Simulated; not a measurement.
Isolated molecules relaxed with PBE0-D4/def2-TZVP; ΔE leaves out vibrations. CCSD(T)/CBS adds triple-zeta CCSD(T) − MP2 to the extrapolated MP2 energy (def2 sets, frozen cores). This one scheme is used for every species. Functionals use def2-TZVPP. One conformer a species, not always the lowest.

Consider the substitution at a C–Si bond: `C[SiH](F)[SiH2]O` + `[AlH2][NH][AlH2]` → `C[N]([AlH2])[AlH2]` + `O[SiH2][SiH2]F`.

```json
{"level": "ωB97M-V", "ΔE (kJ/mol)": "108.7"}
{"level": "PBE0", "ΔE (kJ/mol)": "107.3"}
{"level": "MP2/def2-TZVPP", "ΔE (kJ/mol)": "107.6"}
{"level": "CCSD/def2-TZVPP", "ΔE (kJ/mol)": "104.8"}
{"level": "CCSD(T)/def2-TZVPP", "ΔE (kJ/mol)": "104.3"}
{"level": "MP2/def2-QZVPP", "ΔE (kJ/mol)": "109.0"}
{"level": "HF/CBS(def2)", "ΔE (kJ/mol)": "103.4"}
{"level": "MP2/CBS(def2)", "ΔE (kJ/mol)": "110.2"}
```

What does CCSD(T)/CBS give? (An estimate is asked.)

Computed: +107.0 kJ/mol. The listed levels differ from it by 1.7, 0.3, 0.6, -2.2, -2.7, 2.0, -3.6, 3.2 kJ/mol.

Largest T1 diagnostic among the species: 0.012.

CCSD(T)/CBS has its own doubt, a few kJ/mol and more with outer-core shells, so smaller differences from it don't rank the levels.

Wall-clock times of runs on species here: CCSD(T)/def2-TZVPP single point (4 runs), 9 s to 8.2 min each. They ran on 2 to 4 threads of various AMD EPYC, Arm Neoverse and Intel Xeon processors (where recorded), plus one NVIDIA H100 GPU for one of the runs. Some shared hosts and GPUs; development build.
